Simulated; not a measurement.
One change: `C[Se]BF` becomes `C[Se]B(F)F`.

PBE0-D4/def2-TZVP geometries, multiplicity 1. Each molecule was computed in one conformer, which needn't be the lowest.

Scalar relativity is left out up to krypton.

```
                                          property  `C[Se]BF`
               LUMO energy (B3LYP/def2-TZVPP) / eV      -0.86
             HOMO–LUMO gap (B3LYP/def2-TZVPP) / eV       6.17
             HOMO energy (ωB97M-V/def2-TZVPP) / eV      -9.38
size of the dipole moment (ωB97M-V/def2-TZVPP) / D       2.14
    size of the dipole moment (PBE/def2-TZVPP) / D       2.12
               HOMO–LUMO gap (PBE/def2-TZVPP) / eV       4.59
```

What does the change do to each property? (An estimate is asked.)

The program gave:
```tsv
property	`C[Se]B(F)F`	shift
LUMO energy (B3LYP/def2-TZVPP) / eV	-0.27	0.59
HOMO–LUMO gap (B3LYP/def2-TZVPP) / eV	6.78	0.61
HOMO energy (ωB97M-V/def2-TZVPP) / eV	-9.43	-0.05
size of the dipole moment (ωB97M-V/def2-TZVPP) / D	1.96	-0.18
size of the dipole moment (PBE/def2-TZVPP) / D	1.98	-0.14
HOMO–LUMO gap (PBE/def2-TZVPP) / eV	5.23	0.64
```

Dipoles are sizes alone; their direction can turn.

B3LYP here is the variant with VWN-RPA as its local correlation; programs differ in this.

Spin–orbit coupling is left out; it splits and shifts lone-pair levels of the heavy atoms by tenths of an eV.

Positive LUMOs are unbound, so they and the gaps depend on the basis.

Wall times of runs on species here (8 atoms): PBE0-D4/def2-TZVPP single point (2 runs), 2.3 to 2.6 s each; B97M-V/def2-TZVPP single point (2 runs), 6 to 7.5 s each; PBE0-D4/def2-TZVP relaxation (2 runs), 22 to 24 s each; PBE0-D4/def2-TZVP vibrational analysis (2 runs), 93 s to 1.8 min each. They ran on 2 to 4 threads of Arm Neoverse V1 (where recorded). Some hosts were shared, so the times are rough. The program was a development build.
